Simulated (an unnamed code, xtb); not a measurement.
PBE against B3LYP (VWN5) for H6O2Si2, multiplicity 1. Each level is taken at its own relaxed geometries (xtb for GFN2-xTB; the unnamed code for the rest; where no basis is named, def2-TZVP; correlated levels with the program's default frozen cores; DFT functionals carry a dispersion term only where D3 is named).

The structure compared is the lowest at B3LYP (VWN5) among those that both levels reach and that pass the checks made (modes over 15 cm⁻¹, clear bonding, no singlet with degenerate open orbitals and, where defined, T1 under 0.022 for singlets or 0.03 for open shells and <S²> within 0.1 of the pure value). Its geometry at B3LYP (VWN5):

```xyz
10

Si    -1.3615    -0.2466    -0.0718
O      0.2235    -0.2081    -0.4649
Si     1.8062    -0.2112    -0.0354
O     -1.8714     1.1553     0.6197
H     -2.0957    -0.5078    -1.3284
H     -1.6024    -1.2844     0.9479
H      2.5846    -0.8595    -1.1137
H      1.9981    -0.9588     1.2303
H      2.2805     1.1807     0.1426
H     -1.9618     1.9403     0.0736
```
Charge 0, spin multiplicity 1.

```
quantity                                                   GFN2-xTB    PBE  B3LYP (VWN5)    MP2  PBE − B3LYP (VWN5)
---------------------------------------------------------  --------  -----  ------------  -----  ------------------
O[SiH](O)[SiH3] (Cs) above O[SiH2]O[SiH3] (C1) (kcal/mol)         -   22.3          28.8   31.5                -6.5
O[SiH2][SiH2]O (C1) above O[SiH2]O[SiH3] (C1) (kcal/mol)          -   29.4          35.9   39.3                -6.5
mean O–H bond (Å)                                             0.954  0.969         0.960  0.962              +0.009
mean O–Si bond (Å)                                            1.619  1.654         1.639  1.643              +0.015
mean Si–H bond (Å)                                            1.459  1.493         1.479  1.475              +0.013
highest mode (cm⁻¹)                                            3665   3764          3868   3884                -104
harmonic zero-point energy (kcal/mol)                         36.29  37.42         38.63  39.48               -1.20
```

A dash: that level gave no like point that passes the checks.

Energy differences are electronic, without zero-point terms. The ab initio and DFT runs are restricted. MP2 started from a stationary point reached with B3LYP (VWN5)/def2-TZVP. Only some starts were tried; other isomers or loose complexes may lie lower. Modes are matched by rank, not by symmetry. 

B3LYP (VWN5) is itself an approximate functional, so these are differences between two approximations. Differences are taken before rounding.
Bonds are judged by distance (1.2 times the sum of covalent radii, 1.32 for bridging hydrogen, 1.5 where pieces are held stiffly; atoms across a flat four-ring of two O, N, S or halogen bridges, and doubly bridged s-block atoms, are not joined).
